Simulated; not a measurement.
Results of a calculation; reference values are marked as such.
Task: Excited configurations of the berkelium ion Bk+: one electron is placed in a higher orbital outside [Rn] 5f9. The ground configuration is [Rn] 5f9 7s1. Code: a radial shooting solver on a logarithmic mesh with Libxc functionals. Model: Dirac Kohn-Sham, PBE, spin-unpolarised, spherical densities, finite nucleus; open shells fill j = l - 1/2 first; Fermi nuclear charge, rms radius 5.82 fm (estimated from 0.836 A^(1/3) + 0.57 fm). Excitation = E - E(ground); binding = E(ion) - E, where the ion is the core of charge +2; n* = 2/sqrt(2 binding) in atomic units, and the quantum defect is n - n*.

outer orbital  excitation (eV)  binding (eV)     n*  quantum defect  eigenvalue (eV)  <r> (bohr)
6d3/2                    2.420         9.728  2.365           3.635           -6.158       3.060
7p1/2                    3.375         8.773  2.491           4.509           -6.476       4.480
7d3/2                    7.525         4.623  3.431           3.569           -3.474       7.744
7f5/2                    9.784         2.364  4.798           2.202           -1.789       14.88

Estimate the row for 6f5/2.

Result: excitation (eV) 8.644; binding (eV) 3.504; n* 3.941; quantum defect 2.059; eigenvalue (eV) -2.487; <r> (bohr) 8.723. The Delta-SCF ionisation energy is 12.148 eV (NIST Atomic Spectra Database: 11.9 eV, semi-empirical). Self-interaction in the functional shifts the binding energies and quantum defects, so they are the method's values and not measured ones. Spin polarisation and multiplet splitting are left out, so open shells lie too high by an amount that depends on their filling.

Beside tabulated values, note that spin-unpolarised runs miss the spin-polarisation part of the exchange energy of open shells.

Timing: 7 timed runs behind this took 0.2 to 0.24 s of wall time each (median 0.23 s), on one thread (processor not recorded).
